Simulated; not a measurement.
All-electron atom: Co4+ in [Ar] 3d5.

Method: scalar-relativistic Kohn-Sham, PW91, spin-unpolarised, spherical densities, finite nucleus; Fermi nuclear charge, rms radius 3.7875 fm; computed with a radial shooting solver on a logarithmic mesh with Libxc functionals.

Energy parts (hartree):
part                       energy
total                 -1389.18957
kinetic                1407.25272
electron-nucleus      -3275.78186
Hartree                 537.24307
exchange-correlation    -57.90349

Orbitals (lengths in bohr, moments of r in powers of bohr; r(max) is where P^2 peaks):
orbital  occ.  eigenvalue (hartree)   r(max)
1s          2             -281.4013  0.03678
2s          2             -35.37704   0.2131
2p          6             -30.63812   0.1720
3s          2              -5.97885   0.6643
3p          6              -4.61084   0.6712
3d          5              -2.42861   0.6391

The highest occupied level is 3d at -66.086 eV. Summed over all electrons, <r^2> = 11.05 bohr^2, which gives a Langevin (diamagnetic) susceptibility term of -8.75 x 10^-6 cm^3/mol. The electron density at the nucleus is 1.737e+04 e/bohr^3 (large components only).

The run behind this took 0.06 s of wall time on one thread (processor not recorded).
